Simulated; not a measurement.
Calculated with an electronic-structure code (gas phase, PBE0-D4/def2-TZVP geometries, no zero-point term in ΔE). CCSD(T)/CBS is the MP2 limit (def2-TZVPP, def2-QZVPP) plus CCSD(T) − MP2 in def2-TZVPP, frozen cores. This one scheme is used for every species. Functionals use def2-TZVPP. One conformer a species, not always the lowest.

`C[SiH](Cl)CN` + H–F → `C[SiH](Cl)CF` + NH₃  (substitution at a C–N bond)

```json
{"level": "PBE-D4", "ΔE (kcal/mol)": "4.1"}
{"level": "ωB97M-V", "ΔE (kcal/mol)": "3.9"}
```

What does CCSD(T)/CBS give? (Estimate.)

The program gave: +5.9 kcal/mol. The listed levels differ from it by -1.8, -2.0 kcal/mol.

Largest T1 diagnostic among the species: 0.010.

In def2-TZVPP, CCSD(T) changes the Hartree–Fock value by +4.2 kcal/mol (the triples alone add +0.4 kcal/mol) and MP2 changes it by +6.2 kcal/mol. The D4 term adds +1.7 kcal/mol with B3LYP and +0.9 kcal/mol with PBE0; it sums over pairs of atoms, weighted by their polarisabilities, and B3LYP, whose exchange is more repulsive, gets the larger term. From PBE to PBE0 (25 % exact exchange), in def2-TZVPP and without D4, ΔE moves by +1.2 kcal/mol.

B3LYP here is the variant with VWN-RPA as its local correlation; programs differ in this.

CCSD(T)/CBS has its own doubt, a few kJ/mol and more with outer-core shells, so smaller differences from it don't rank the levels.

Wall-clock times of runs on species here (2 to 13 atoms): B97M-V/def2-TZVPP single point (2 runs), 0.45 to 1.2 s each on 2 threads; CCSD(T)/def2-TZVPP single point (4 runs), 0.25 s to 3.6 min each on 2 to 4 threads. They ran on various AMD EPYC, Arm Neoverse and Intel Xeon processors (where recorded). Some hosts were shared, so the times are rough. The program was a development build.
